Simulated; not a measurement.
Isolated molecules relaxed with PBE0-D4/def2-TZVP; ΔE leaves out vibrations. CCSD(T)/CBS adds triple-zeta CCSD(T) − MP2 to the extrapolated MP2 energy (def2 sets, frozen cores). This one scheme is used for every species. DFT in def2-TZVPP. Elements past krypton have def2 core potentials. For In outer-core shells are correlated without core-valence functions, which leaves a few kJ/mol of doubt a bond. One conformer a species, not always the lowest.

`[OH][In]([OH])[F]` + `CNC` → `C[N](C)[In]([OH])[F]` + H₂O  (ligand exchange at the In–O bond)

(1) Is it downhill or uphill in electronic energy at CCSD(T)/CBS, and by how much? (Best estimate.)

(2) What do these levels give: r2SCAN-D4, PBE0-D4, ωB97X-V, r2SCAN, HF/def2-TZVPP, SCS-MP2/def2-TZVPP, CCSD(T)/def2-TZVPP, MP2/def2-QZVPP, SCS-MP2/def2-QZVPP, HF/CBS(def2), MP2/CBS(def2), CCSD/CBS(def2)? (Estimate.)

Largest T1 diagnostic among the species: 0.017.

## Answers

(1) The calculation gave: Uphill: ΔE = +1.8 kcal/mol.

(2) The program gave: r2SCAN-D4 4.5, PBE0-D4 3.4, ωB97X-V 4.4, r2SCAN 4.8, HF/def2-TZVPP 7.1, SCS-MP2/def2-TZVPP 2.9, CCSD(T)/def2-TZVPP 2.5, MP2/def2-QZVPP 1.2, SCS-MP2/def2-QZVPP 2.6, HF/CBS(def2) 7.1, MP2/CBS(def2) 0.8, CCSD/CBS(def2) 2.2 kcal/mol.

The D4 term adds −2.1 kcal/mol with B3LYP and −1.2 kcal/mol with PBE0; it sums over pairs of atoms, weighted by their polarisabilities, and B3LYP, whose exchange is more repulsive, gets the larger term. In def2-TZVPP, CCSD(T) changes the Hartree–Fock value by −4.6 kcal/mol (the triples alone add −0.4 kcal/mol) and MP2 changes it by −5.5 kcal/mol.

B3LYP here is the variant with VWN-RPA as its local correlation; programs differ in this.

Wall-clock times of runs on species here (3 to 10 atoms): CCSD(T)/def2-QZVPP single point, 1.4 s; PBE0-D4/def2-TZVP vibrational analysis (3 runs), 0.8 to 67 s each. They ran on 2 threads (processor not recorded). The program was a development build.
